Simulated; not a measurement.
Question: Sg79+, configuration [Ar] 3d9. Calculated with a radial shooting solver on a logarithmic mesh with Libxc functionals: scalar-relativistic Kohn-Sham, r2SCAN, spin-polarised, spherical densities, finite nucleus; open shells are filled with parallel spins first (spin-orbit coupling, left out, can overturn this in heavy ions); meta-GGA in the generalised Kohn-Sham scheme; Fermi nuclear charge, rms radius 5.97 fm (estimated from 0.836 A^(1/3) + 0.57 fm). Some entries of the table are withheld. Estimate them.

orbital,occ.,eigenvalue (hartree),<1/r> (bohr^-1),<r^2> (bohr^2)
1s up,1,-6318.116,163.3,0.0001701
1s down,1,-6318.116,163.3,0.0001701
2s up,1,-1427.451,38.70,0.002477
2s down,1,-1427.164,38.71,0.002476
2p up,3,-1160.470,29.19,0.002433
2p down,3,-1160.204,29.20,0.002432
3s up,1,-523.7835,(1),0.01537
3s down,1,-523.4096,(2),0.01538
3p up,3,-450.0695,11.74,0.01733
3p down,3,-449.7211,11.73,0.01735
3d up,5,-403.0205,10.66,0.01437
3d down,4,-402.5716,10.66,0.01439

Answer: 
(1) 3s up <1/r> (bohr^-1): 14.31
(2) 3s down <1/r> (bohr^-1): 14.31

The run behind this took 0.14 s of wall time on one thread (processor not recorded).
